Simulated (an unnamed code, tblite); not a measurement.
Forces on the cluster SiC₄ at its r2SCAN-D4/def2-SVP geometry. The state is a singlet with charge 0.

The xTB rows come from tblite. The structure comes from a short search, and lower isomers may exist.

GFN1-xTB (tblite), largest force 2.57 eV/Å:

```xyz
5
positions Å, forces eV/Å
Si    1.327   -1.989   -1.671    0.534   -0.801   -0.671
C     0.548   -0.823   -0.695   -0.793    1.189    0.999
C    -0.035    0.052    0.041    0.212   -0.318   -0.269
C    -0.628    0.942    0.791   -1.120    1.676    1.425
C    -1.213    1.819    1.534    1.167   -1.747   -1.483
```

GFN2-xTB (tblite), largest force 4.12 eV/Å:

```
Si 1.080 -1.618 -1.355
C -1.877 2.813 2.361
C 0.718 -1.077 -0.906
C -0.732 1.095 0.932
C 0.811 -1.214 -1.031
```

PBE-D4/def2-TZVP (unnamed code), largest force 0.26 eV/Å:

```
Si -0.006 0.009 0.006
C -0.117 0.176 0.149
C 0.039 -0.058 -0.048
C 0.017 -0.026 -0.019
C 0.067 -0.101 -0.087
```

Time and hardware: 3 timed runs behind this (inputs of 5 atoms) took up to 0.6 s of wall time each, on 1 to 4 threads of Intel Xeon 6975P-C. The hosts were shared, so the times are rough. The unnamed code was a development build.
